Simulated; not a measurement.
`CB(F)C[SiH3]` and `CB(F)CCl` differ in one atom or group.

PBE0-D4/def2-TZVP geometries, multiplicity 1. Each molecule was computed in one conformer, which needn't be the lowest.

```json
{"property": "HOMO–LUMO gap (PBE0/def2-TZVPP) / eV", "`CB(F)C[SiH3]`": "8.39"}
{"property": "HOMO energy (PBE/def2-TZVPP) / eV", "`CB(F)C[SiH3]`": "-7.20"}
{"property": "HOMO–LUMO gap (B3LYP/def2-TZVPP) / eV", "`CB(F)C[SiH3]`": "7.96"}
{"property": "size of the dipole moment (PBE/def2-TZVPP) / D", "`CB(F)C[SiH3]`": "1.35"}
{"property": "HOMO–LUMO gap (ωB97M-V/def2-TZVPP) / eV", "`CB(F)C[SiH3]`": "12.62"}
{"property": "LUMO energy (PBE0/def2-TZVPP) / eV", "`CB(F)C[SiH3]`": "-0.24"}
```

**Question.** Give the same properties after the change, and the shifts. (Best estimate.)

**Answer.** The program gave:
| property | `CB(F)CCl` | shift |
| --- | --- | --- |
| HOMO–LUMO gap (PBE0/def2-TZVPP) / eV | 7.50 | -0.89 |
| HOMO energy (PBE/def2-TZVPP) / eV | -6.86 | 0.34 |
| HOMO–LUMO gap (B3LYP/def2-TZVPP) / eV | 7.02 | -0.94 |
| size of the dipole moment (PBE/def2-TZVPP) / D | 1.86 | 0.51 |
| HOMO–LUMO gap (ωB97M-V/def2-TZVPP) / eV | 11.81 | -0.81 |
| LUMO energy (PBE0/def2-TZVPP) / eV | -0.78 | -0.54 |

With PBE0 the HOMO rises by 0.36 eV and the LUMO falls by 0.54 eV, so the gap narrows by about 0.90 eV. PBE moves the HOMO by 0.34 eV and ωB97M-V by 0.35 eV. Dipoles are sizes alone; their direction can turn.

Positive LUMOs are unbound, so they and the gaps depend on the basis.

B3LYP here is the variant with VWN-RPA as its local correlation; programs differ in this.

Wall-clock times of runs on species here (10 to 13 atoms): PBE0-D4/def2-TZVPP single point (2 runs), 1.7 to 2.1 s each; B97M-V/def2-TZVPP single point, 3.9 s; wB97M-V/def2-TZVPP single point (2 runs), 6 to 8 s each; PBE0-D4/def2-TZVP relaxation (2 runs), 22 to 54 s each; PBE0-D4/def2-TZVP vibrational analysis, 99 s. They ran on 4 threads of Arm Neoverse V2 or Intel Xeon 6975P-C. The hosts were shared with other jobs. The program was a development build.
